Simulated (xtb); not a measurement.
xtb input (GFN2-xTB):

```bash
xtb mol.xyz --gfn 2 --sp --chrg 0 --uhf 0
```
mol.xyz:
```
4

Be    -0.46050688     0.43378722     0.14030221
Br     0.94825636    -0.85340450    -0.31289798
S     -1.81264703     1.70192994     0.55559656
H     -2.34459255     0.90312952     1.50067542
```

Output:

```
           -------------------------------------------------
          |                Calculation Setup                |
           -------------------------------------------------

           -------------------------------------------------
          |                 G F N 2 - x T B                 |
           -------------------------------------------------

        Reference                      10.1021/acs.jctc.8b01176
      * Hamiltonian:
        H0-scaling (s, p, d)           1.850000    2.230000    2.230000
        zeta-weighting                 0.500000
      * Dispersion:
        s8                             2.700000
        a1                             0.520000
        a2                             5.000000
        s9                             5.000000
      * Repulsion:
        kExp                           1.500000    1.000000
        rExp                           1.000000
      * Coulomb:
        alpha                          2.000000
        third order                    shell-resolved
        anisotropic                    true
        a3                             3.000000
        a5                             4.000000
        cn-shift                       1.200000
        cn-exp                         4.000000
        max-rad                        5.000000

          ...................................................
          :                      SETUP                      :
          :.................................................:
          :  # basis functions                  25          :
          :  # atomic orbitals                  23          :
          :  # shells                            9          :
          :  # electrons                        16          :
          :  max. iterations                   250          :
          :  Hamiltonian                  GFN2-xTB          :
          :  restarted?                      false          :
          :  GBSA solvation                  false          :
          :  PC potential                    false          :
          :  electronic temp.          300.0000000     K    :
          :  accuracy                    1.0000000          :
          :  -> integral cutoff          0.2500000E+02      :
          :  -> integral neglect         0.1000000E-07      :
          :  -> SCF convergence          0.1000000E-05 Eh   :
          :  -> wf. convergence          0.1000000E-03 e    :
          :  Broyden damping             0.4000000          :
          :  net charge                          0          :
          :  unpaired electrons                  0          :
          ...................................................

 iter      E             dE          RMSdq      gap      omega  full diag
   1      0.9163368  0.916337E+00  0.365E+01    1.37       0.0  T
   2     -4.4834755 -0.539981E+01  0.423E+01    6.12       1.0  T
   3     -5.5589926 -0.107552E+01  0.262E+01    6.27       1.0  T
   4      2.6854658  0.824446E+01  0.331E+01    0.63       1.0  T
   5      0.9506053 -0.173486E+01  0.287E+01    0.68       1.0  T
   6     -8.6139034 -0.956451E+01  0.177E+01    4.12       1.0  T
   7     -7.9583354  0.655568E+00  0.112E+01    6.09       1.0  T
   8     -7.5588651  0.399470E+00  0.959E+00    6.16       1.0  T
   9     -7.9301963 -0.371331E+00  0.969E+00    6.14       1.0  T
  10     -8.0025335 -0.723372E-01  0.922E+00    6.11       1.0  T
  11     -8.1590888 -0.156555E+00  0.874E+00    6.06       1.0  T
  12     -8.1823415 -0.232526E-01  0.851E+00    6.04       1.0  T
  13     -8.6380482 -0.455707E+00  0.166E+00    4.86       1.0  T
  14     -8.6393083 -0.126010E-02  0.742E-01    4.76       1.0  T
  15     -8.6352663  0.404204E-02  0.695E-01    4.87       1.0  T
  16     -8.6379456 -0.267928E-02  0.679E-01    4.65       1.0  T
  17     -8.6345000  0.344558E-02  0.806E-01    4.57       1.0  T
  18     -8.6384469 -0.394688E-02  0.278E-01    4.66       1.0  T
  19     -8.6393335 -0.886609E-03  0.102E-01    4.71       1.0  T
  20     -8.6394451 -0.111627E-03  0.500E-02    4.74       1.0  T
  21     -8.6394438  0.132586E-05  0.478E-02    4.74       1.0  T
  22     -8.6394447 -0.916876E-06  0.186E-02    4.74       2.7  T
  23     -8.6394446  0.113017E-06  0.120E-02    4.74       4.2  T
  24     -8.6394453 -0.683192E-06  0.419E-03    4.74      11.9  T
  25     -8.6394453 -0.139848E-07  0.262E-03    4.74      19.1  T
  26     -8.6394453 -0.138933E-07  0.149E-03    4.74      33.6  T
  27     -8.6394453 -0.518394E-08  0.620E-04    4.74      80.6  T
  28     -8.6394453 -0.138963E-09  0.341E-04    4.74     146.5  T

   *** convergence criteria satisfied after 28 iterations ***

         #    Occupation            Energy/Eh            Energy/eV
      -------------------------------------------------------------
         1        2.0000           -0.8577187             -23.3397
         2        2.0000           -0.7325535             -19.9338
         3        2.0000           -0.5206874             -14.1686
         4        2.0000           -0.4760930             -12.9551
         5        2.0000           -0.4578829             -12.4596
         6        2.0000           -0.4540802             -12.3562
         7        2.0000           -0.4406666             -11.9911
         8        2.0000           -0.4178537             -11.3704 (HOMO)
         9                         -0.2436940              -6.6312 (LUMO)
        10                         -0.2303654              -6.2686
        11                         -0.1846513              -5.0246
        12                         -0.1140894              -3.1045
        13                         -0.0419349              -1.1411
       ...                                ...                  ...
        23                          1.5128697              41.1673
      -------------------------------------------------------------
                  HL-Gap            0.1741597 Eh            4.7391 eV
             Fermi-level           -0.3307738 Eh           -9.0008 eV

 SCC (total)                   0 d,  0 h,  0 min,  0.005 sec
 SCC setup                      ...        0 min,  0.000 sec (  1.405%)
 Dispersion                     ...        0 min,  0.000 sec (  0.487%)
 classical contributions        ...        0 min,  0.000 sec (  0.241%)
 integral evaluation            ...        0 min,  0.001 sec ( 11.617%)
 iterations                     ...        0 min,  0.004 sec ( 69.361%)
 molecular gradient             ...        0 min,  0.001 sec ( 15.699%)
 printout                       ...        0 min,  0.000 sec (  1.051%)

         :::::::::::::::::::::::::::::::::::::::::::::::::::::
         ::                     SUMMARY                     ::
         :::::::::::::::::::::::::::::::::::::::::::::::::::::
         :: total energy              -8.604556172886 Eh    ::
         :: gradient norm              0.019032095388 Eh/a0 ::
         :: HOMO-LUMO gap              4.739126704091 eV    ::
         ::.................................................::
         :: SCC energy                -8.639445279867 Eh    ::
         :: -> isotropic ES           -0.028315504821 Eh    ::
         :: -> anisotropic ES          0.000559149647 Eh    ::
         :: -> anisotropic XC         -0.006573291384 Eh    ::
         :: -> dispersion             -0.001708121077 Eh    ::
         :: repulsion energy           0.034889106981 Eh    ::
         :: add. restraining           0.000000000000 Eh    ::
         :: total charge              -0.000000000000 e     ::
         :::::::::::::::::::::::::::::::::::::::::::::::::::::

           -------------------------------------------------
          |                Property Printout                |
           -------------------------------------------------

    * Orbital Energies and Occupations

         #    Occupation            Energy/Eh            Energy/eV
      -------------------------------------------------------------
         1        2.0000           -0.8577187             -23.3397
         2        2.0000           -0.7325535             -19.9338
         3        2.0000           -0.5206874             -14.1686
         4        2.0000           -0.4760930             -12.9551
         5        2.0000           -0.4578829             -12.4596
         6        2.0000           -0.4540802             -12.3562
         7        2.0000           -0.4406666             -11.9911
         8        2.0000           -0.4178537             -11.3704 (HOMO)
         9                         -0.2436940              -6.6312 (LUMO)
        10                         -0.2303654              -6.2686
        11                         -0.1846513              -5.0246
        12                         -0.1140894              -3.1045
        13                         -0.0419349              -1.1411
        14                         -0.0266958              -0.7264
        15                         -0.0213672              -0.5814
        16                         -0.0161070              -0.4383
        17                          0.0139904               0.3807
        18                          0.0139915               0.3807
        19                          0.0676921               1.8420
       ...                                ...                  ...
        23                          1.5128697              41.1673
      -------------------------------------------------------------
                  HL-Gap            0.1741597 Eh            4.7391 eV
             Fermi-level           -0.3307738 Eh           -9.0008 eV

     #   Z          covCN         q      C6AA      α(0)
     1   4 Be       1.628     0.611    13.687     8.743
     2  35 Br       0.790    -0.304   193.163    22.408
     3  16 S        1.760    -0.476   162.359    21.447
     4   1 H        0.922     0.168     1.276     1.767

 Mol. C6AA /au·bohr⁶  :        968.261776
 Mol. C8AA /au·bohr⁸  :      51048.576523
 Mol. α(0) /au        :         54.364293

Wiberg/Mayer (AO) data.
largest (>0.10) Wiberg bond orders for each atom

 ---------------------------------------------------------------------------
     #   Z sym  total        # sym  WBO       # sym  WBO       # sym  WBO
 ---------------------------------------------------------------------------
     1   4 Be   2.249 --     2 Br   1.147     3 S    1.058
     2  35 Br   1.201 --     1 Be   1.147
     3  16 S    2.029 --     1 Be   1.058     4 H    0.923
     4   1 H    0.972 --     3 S    0.923
 ---------------------------------------------------------------------------

Topologies differ in total number of bonds
Writing topology from bond orders to xtbtopo.mol

molecular dipole:
                 x           y           z       tot (Debye)
 q only:       -0.190      -0.253       0.319
   full:       -0.757       0.204       0.537       2.416
molecular quadrupole (traceless):
                xx          xy          yy          xz          yz          zz
 q only:       -0.773       6.620      -3.795      -0.329      -1.426       4.568
  q+dip:       -1.802      10.522      -5.262       0.268      -2.529       7.063
   full:       -1.802      10.384      -5.235      -0.425      -2.961       7.037

           -------------------------------------------------
          | TOTAL ENERGY               -8.604556172886 Eh   |
          | GRADIENT NORM               0.019032095388 Eh/α |
          | HOMO-LUMO GAP               4.739126704091 eV   |
           -------------------------------------------------

------------------------------------------------------------------------
------------------------------------------------------------------------
 total:
 SCF:
Note: The following floating-point exceptions are signalling: IEEE_UNDERFLOW_FLAG IEEE_DENORMAL
normal termination of xtb
```
